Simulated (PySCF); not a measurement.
C₅H₅ClP₂S.
Numbering: `[CH3:1][S:2][c:3]1[cH:4][cH:5][p:6][c:7]([Cl:8])[p:9]1`

Structure used (GFN2-xTB), in Å, numbered top down from 1:
```
atom  x, y, z in Å
C1     2.7813    0.4445    0.3021
S2     1.7561   -1.0468    0.3576
C3     0.1338   -0.4214    0.0697
C4    -0.8568   -1.4012    0.0663
C5    -2.2031   -1.2217   -0.1315
P6    -3.0838    0.2482   -0.4331
C7    -1.7890    1.4053   -0.4122
Cl8   -2.3025    3.0496   -0.6886
P9    -0.0713    1.3029   -0.1765
H10    2.6953    0.9113   -0.6764
H11    3.8021    0.1176    0.4757
H12    2.4683    1.1337    1.0832
H13   -0.5072   -2.4133    0.2401
H14   -2.8237   -2.1092   -0.0986
```

Definitions: NICS(0) = −σiso at the ring centroid; NICS(1) = −σiso and NICS(1)zz = −σzz at ±1 Å along the ring normal z. Level: GIAO PBE0/pcSseg-1 (PySCF, non-relativistic, gas phase) on the GFN2-xTB geometry, one conformer.

Ring bond lengths (Å), with Mayer bond orders in brackets: C3–C4 1.393 (1.34), C4–C5 1.373 (1.54), C5–P6 1.740 (1.26), P6–C7 1.737 (1.24), C7–P9 1.737 (1.22), P9–C3 1.754 (1.18).

Task: What do the NICS probes read (ppm)?

Result: 
| ring | type | NICS(0) | NICS(1), two faces | NICS(1)zz, two faces | rms pucker (Å) | centre to ring atoms, mean (Å) |
| --- | --- | --- | --- | --- | --- | --- |
| C3–C4–C5–P6–C7–P9 | 6-membered ring with 2 P; formal bonds all aromatic | -6.3 | -9.0 / -9.0 | -20.6 / -20.6 | 0.00 | 1.61 |

Task: What can be read from them?

Result: 
- C3–C4–C5–P6–C7–P9: mean NICS(1)zz -20.6 ppm, shielded.

Task: How equal are the bonds by HOMA? HOMA = 1 − mean of α(R − Ropt)² over the ring bonds, with Krygowski's 1993 parameters (CC: Ropt 1.388 Å, α 257.7 Å⁻²; CP: Ropt 1.698 Å, α 118.91 Å⁻²).

Result: 
- C3–C4–C5–P6–C7–P9: HOMA 0.83; the largest term is that of P9–C3, α(R − Ropt)² = 0.37.

Task: At the first NICS(1) probe listed for ring C3–C4–C5–P6–C7–P9, 1 Å off the ring, how large is the induced field along the normal in 9.4 T applied along it?

Result: NICSzz × B0 = -20.6 ppm × 9.4 T = -194 μT, against the applied field.

Cost: about 1.7 min of CPU time on one thread; the machine was shared, so the figure is rough. This is the whole shielding run at PBE0/pcSseg-1, SCF included.
